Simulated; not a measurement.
Reactions of C₂H₁₀N₂Si (`CN[SiH2]NC`).

Computed with an electronic-structure code on PBE0-D4/def2-TZVP structures; ΔE is electronic, products minus reactants. CCSD(T)/CBS is the MP2 limit (def2-TZVPP, def2-QZVPP) plus CCSD(T) − MP2 in def2-TZVPP, frozen cores. This one scheme is used for every species. DFT in def2-TZVPP. Elements past krypton have def2 core potentials. For Sn outer-core shells are correlated without core-valence functions, which leaves a few kJ/mol of doubt a bond. Each species was taken in one conformer, which may not be the lowest.

```tsv
reaction	PBE-D4 (kcal/mol)	ωB97X-V (kcal/mol)
`CN[SiH2]NC` + `O=CBCl` → `CN[SiH2]C=O` + `CNBCl`	-21.2	-19.9
`CN[SiH2]NC` → `CN[SiH2]CN`	16.3	17.4
`CN[SiH2]NC` + `CCCCO` → `CN[SiH2]O` + `CCCCNC`	-15.1	-15.7
`CN[SiH2]NC` + H–F → `CN[SiH2]F` + CH₃NH₂	-21.1	-23.0
`CN[SiH2]NC` + `OCS` → `COCS` + `CN[SiH2]N`	-3.1	-2.9
`CN[SiH2]NC` + `BN[SiH2]F` → `BN(C)[SiH2]F` + `CN[SiH2]N`	-1.0	-0.8
`CN[SiH2]NC` → `CN[SiH3]` + `C=N`	45.1	46.5
`CN[SiH2]NC` + `BN` → `BN[SiH2]NC` + CH₃NH₂	2.6	2.0
`CN[SiH2]NC` → `C[Si](C)(N)N`	-39.9	-39.5
`CN[SiH2]NC` + `O=[CH][SnH3]` → `CN[SiH2]C=O` + `C[NH][SnH3]`	15.2	14.4
```

Question: Give the CCSD(T)/CBS values in the same order. (Best estimate.)

Answer: the program gave: -19.5, 17.8, -16.4, -21.8, -2.6, -1.4, 45.1, 1.5, -42.0, 14.0 kcal/mol.

Largest T1 diagnostic: 0.016, for `O=CBCl`.

Wall times of runs on species here (2 to 19 atoms): PBE-D4/def2-TZVPP single point (23 runs), 0.2 to 4.6 s each on 2 to 4 threads, plus one NVIDIA H100 GPU for one of the runs; PBE0-D4/def2-TZVP vibrational analysis (16 runs), 1.2 s to 3.7 min each on 2 to 4 threads. They ran on various AMD EPYC, Arm Neoverse and Intel Xeon processors (where recorded). Some hosts and some GPUs were shared, so the times are rough. The program was a development build.
